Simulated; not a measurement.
Effect of the nuclear size on neutral meitnerium, [Rn] 5f14 6d7 7s2. All-electron calculation, Dirac Kohn-Sham, LDA (Slater exchange, Perdew-Wang correlation), spin-unpolarised, spherical densities, finite nucleus; open shells are shared between the two j in proportion to 2j + 1; Fermi nuclear charge, rms radius 6.02 fm. Program: a radial shooting solver on a logarithmic mesh with Libxc functionals. The rms radius is varied about that value; shifts are against it.

rms radius (fm) = 5.1347: total energy shift (eV) -545; density at nucleus (e/bohr^3) 3.053e+07; 1s1/2 shift (meV) -197000; 2s1/2 shift (meV) -40500; 6s1/2 shift (meV) -184; 6p1/2 shift (meV) -18.2; 7s1/2 shift (meV) -17.3; 6d5/2 shift (meV) 7.54; 7p1/2 (empty) shift (meV) 1.30
rms radius (fm) = 5.6464: total energy shift (eV) -232; density at nucleus (e/bohr^3) 2.813e+07; 1s1/2 shift (meV) -83800; 2s1/2 shift (meV) -17200; 6s1/2 shift (meV) -78.1; 6p1/2 shift (meV) -7.75; 7s1/2 shift (meV) -7.34; 6d5/2 shift (meV) 3.20; 7p1/2 (empty) shift (meV) 0.549
rms radius (fm) = 6.0196: total energy shift (eV) 0; density at nucleus (e/bohr^3) 2.662e+07; 1s1/2 shift (meV) 0.000; 2s1/2 shift (meV) 0.000; 6s1/2 shift (meV) 0.000; 6p1/2 shift (meV) 0.000; 7s1/2 shift (meV) 0.000; 6d5/2 shift (meV) 0.000; 7p1/2 (empty) shift (meV) 0.000
rms radius (fm) = 6.4229: total energy shift (eV) 253; density at nucleus (e/bohr^3) 2.517e+07; 1s1/2 shift (meV) 91400; 2s1/2 shift (meV) 18700; 6s1/2 shift (meV) 85.0; 6p1/2 shift (meV) 8.50; 7s1/2 shift (meV) 8.00; 6d5/2 shift (meV) -3.49; 7p1/2 (empty) shift (meV) -0.596
rms radius (fm) = 6.7119: total energy shift (eV) 435; density at nucleus (e/bohr^3) 2.423e+07; 1s1/2 shift (meV) 157000; 2s1/2 shift (meV) 32300; 6s1/2 shift (meV) 146; 6p1/2 shift (meV) 14.7; 7s1/2 shift (meV) 13.8; 6d5/2 shift (meV) -6.01; 7p1/2 (empty) shift (meV) -1.03

Slopes of the eigenvalues against <r^2> in GHz/fm^2, as finite differences over the two radii next to the reference (eigenvalue slopes, not the field-shift constants of lines): 1s1/2 4520000, 2s1/2 927000, 6s1/2 4210, 6p1/2 419, 7s1/2 396, 6d5/2 -173, 7p1/2 (empty) -29.5.

Timing: 5 timed runs behind this needed 0.17 s of wall time each, on one thread (processor not recorded).
